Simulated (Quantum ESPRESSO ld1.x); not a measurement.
C+, 5 electrons, occupied as [He] 2s2 2p1.

Method: Dirac Kohn-Sham, PBEsol, spin-unpolarised, spherical densities, point nucleus; open shells are shared between the two j in proportion to 2j + 1; speed of light set to 116.481 atomic units (0.85 times the physical value, a model run); computed with ld1.x of Quantum ESPRESSO 7.5.

Energy parts (hartree):
total: -37.203
kinetic: 37.120
electron-nucleus: -84.689
Hartree: 14.947
exchange-correlation: -4.582

Orbitals (lengths in bohr, moments of r in powers of bohr; <r^-3> diverges for s and p1/2; r(max) is where P^2 peaks):
orbital      occ.  eigenvalue (hartree)   <1/r>  <r^-3>  r(max)
1s1/2           2              -10.5493   5.637       -  0.1744
2s1/2           2              -0.94169  0.9830       -   1.177
2p1/2    0.333333              -0.62164  0.8757       -   1.112
2p3/2    0.666667              -0.62105  0.8748   2.233   1.113

The highest occupied level is 2p3/2 at -16.900 eV. The density falls to 0.001 e/bohr^3 at r = 3.18 bohr.

Time and hardware: the calculation behind this took 0.56 s of wall time on one thread (processor not recorded).
